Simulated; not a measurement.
Series: Si29H36 with surface Si-H replaced by Si-OCH3. All species are isolated molecules in the gas phase. Each species was relaxed from one start; no search for lower structures was made at this level.

The LUMO from two functionals at the same geometries (PBE-D3(BJ)/def2-SVP), both: PBE-D3(BJ)/def2-SVP and PBE0-D3(BJ)/def2-SVP.

```csv
species,PBE-D3(BJ)/def2-SVP (eV)
0 of 12 monohydride sites (Si29H36 nanodot),-2.43
"1 of 12 monohydride sites (Si29H35(OCH3)1 nanodot, groups spread as far apart as possible)",-2.45
"2 of 12 monohydride sites (Si29H34(OCH3)2 nanodot, groups spread as far apart as possible)",-2.52
"4 of 12 monohydride sites (Si29H32(OCH3)4 nanodot, groups spread as far apart as possible)",-2.49
```

### Question
What does PBE0-D3(BJ)/def2-SVP give for each?

### Answer

- 0 of 12 monohydride sites (Si29H36 nanodot): -1.82
- 1 of 12 monohydride sites (Si29H35(OCH3)1 nanodot, groups spread as far apart as possible): -1.85
- 2 of 12 monohydride sites (Si29H34(OCH3)2 nanodot, groups spread as far apart as possible): -1.91
- 4 of 12 monohydride sites (Si29H32(OCH3)4 nanodot, groups spread as far apart as possible): -1.89
Over these rows, drawn at random from the members with no instability flagged (it was tested for open shells, ions and some series alone), PBE minus PBE0-D3(BJ): mean -0.61 eV, from -0.61 eV to -0.60 eV.
